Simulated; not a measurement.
## Ligand exchange: C4H8 + GeH2(CH3)Cl → C3H5Cl + GeH2(CH3)2

Species: C4H8 `C/C=C/C`, singlet; GeH2(CH3)Cl, singlet; C3H5Cl `C/C=C/Cl`, singlet; GeH2(CH3)2, singlet. The partners trade CH3 for Cl: C–CH3 and Ge–Cl bonds give way to C–Cl and Ge–CH3.

Shapes, held fixed at every level: PBE0-D4/def2-TZVP. Programs: an electronic-structure code. The zero-point and thermal change to 298 K, harmonic and unscaled (PBE0-D4/def2-TZVP), is -4.5 kJ/mol.

```tsv
level	kind	ΔH(298 K) (kJ/mol)	less CCSD(T)/def2-TZVPP	core time (sum over the molecules)
HF/def2-SVP	Hartree–Fock	+138.9	+30.9	–
PBE-D4/def2-TZVPP	GGA	+103.4	-4.6	28 s
r2SCAN-D4/def2-TZVPP	meta-GGA	+109.7	+1.7	52 s
BHLYP-D4/def2-TZVPP	global hybrid	+120.1	+12.1	35 s
r2SCAN0-D4/def2-TZVPP	global hybrid	+114.0	+6.0	56 s
B2PLYP/def2-TZVPP	double hybrid	+111.5	+3.5	58 s
CCSD/def2-SVP	coupled cluster or CI	+120.8	+12.8	–
CCSD(T)/def2-TZVPP	coupled cluster or CI	+108.0	0.0	9.6 min
```

The highest level, CCSD(T)/def2-TZVPP, gives ΔH(298 K) = +108.0 kJ/mol; the levels span +103.4 to +138.9. The column of differences is taken from that level and isn't an error. No measured value is set beside it here. Relativity is left out for Ge. Outer-core shells of Ge are correlated in most correlated rows, in sets that cover them unevenly. Core time is wall time times threads, on shared x86 and Arm servers, and rough.

Time and hardware: 32 timed runs behind this (inputs of 8 to 12 atoms) took 1.8 s to 4.2 min of wall time each (median 4.9 s), on 2 to 4 threads of Arm Neoverse V1 or Intel Xeon Platinum 8488C (where recorded), plus one NVIDIA H100 GPU for one of the runs. Some hosts and some GPUs were shared, and the program was a development build.
